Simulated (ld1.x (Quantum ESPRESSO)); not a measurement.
**Np (Z = 93) PAW: all-electron and pseudo phase curves**

ld1.x (Quantum ESPRESSO) 7.5 input, shortened:

```
&input
   title='Np', zed=93., rel=1, dft='PBE', iswitch=3,
   config='[Rn] 5f4 6d1 7s2 7p0'
 /
 &inputp
   pseudotype=3, lpaw=.true., tm=.true., lloc=-1, rcloc=2.50,
   nlcc=.true., new_core_ps=.true., rcore=1.95,
   which_augfun='BESSEL', rmatch_augfun=1.35
 /
8
6S  1  0   2.00   0.00  1.80  2.05  0.0
7S  2  0   2.00   0.00  1.80  2.05  0.0
6P  2  1   6.00   0.00  2.30  2.60  0.0
7P  3  1   0.00   0.00  2.30  2.60  0.0
6D  3  2   1.00   0.00  3.15  3.45  0.0
6D  3  2   0.00   0.20  3.15  3.45  0.0
5F  4  3   4.00   0.00  1.45  1.95  0.0
5F  4  3   0.00   4.25  1.45  1.95  0.0
 &test
   configts(1)='5f4 6s2 6p6 6d1 7s2 7p0'
 /
```

The phase is arctan(r·u′/u) with u = r·R(r), unwrapped; energies in Ry, scanned from -6 to 5 Ry. A pole is an energy at which the radial function vanishes at the test radius. The pseudo phase is shifted by a multiple of π to meet the all-electron one at the reference energy, and phase errors are pseudo minus all-electron; the curves can meet again beyond the range given. Levels narrower than the energy grid can be missing from the lists of poles. n/a: not evaluated, since a narrow level or a reset projector energy made the automatic matching unsafe.

```tsv
channel	radius (bohr)	reference energy (Ry)	poles, all-electron	poles, pseudo	unbroken range about the reference energy with phases within 0.05 rad	phase error 1 Ry above the reference energy (rad)
s	3.76	-0.32	0.75	0.73, 3.70	n/a	n/a
p	3.76	-0.08	-1.72, 1.88	-1.72, 1.90	below 3.6	+0.001
d	3.76	-0.17	0.23, 3.70	0.23, 3.66	the whole range	-0.000
f	3.76	-0.31	-0.28, 2.35	-0.28, 2.35	the whole range	+0.004
```

The ghost test of this file was not conclusive. Its overlap operator is not positive definite in a basis up to 400 Ry (lowest eigenvalue p -0.02), so the file is unfit for use: the generalised eigenproblem breaks down once the basis is large enough, and its test numbers describe a broken file.

Phases in the d channel:

| E (Ry) | all-electron | pseudo |
| --- | --- | --- |
| -6.00 | 1.461 | 1.461 |
| -5.48 | 1.456 | 1.456 |
| -4.96 | 1.449 | 1.449 |
| -4.44 | 1.442 | 1.442 |
| -3.92 | 1.433 | 1.433 |
| -3.40 | 1.423 | 1.423 |
| -2.88 | 1.409 | 1.409 |
| -2.36 | 1.390 | 1.390 |
| -1.84 | 1.362 | 1.362 |
| -1.32 | 1.315 | 1.315 |
| -0.80 | 1.198 | 1.198 |
| -0.28 | 0.065 | 0.065 |
| 0.24 | -1.574 | -1.574 |
| 0.76 | -1.774 | -1.774 |
| 1.28 | -2.064 | -2.066 |
| 1.80 | -3.597 | -3.619 |
| 2.32 | -4.436 | -4.442 |
| 2.84 | -4.602 | -4.606 |
| 3.36 | -4.678 | -4.682 |
| 3.88 | -4.729 | -4.733 |
| 4.40 | -4.775 | -4.781 |
| 4.92 | -4.833 | -4.843 |

Cost: the calculation behind this took 4.8 s of wall time on one thread (processor not recorded).
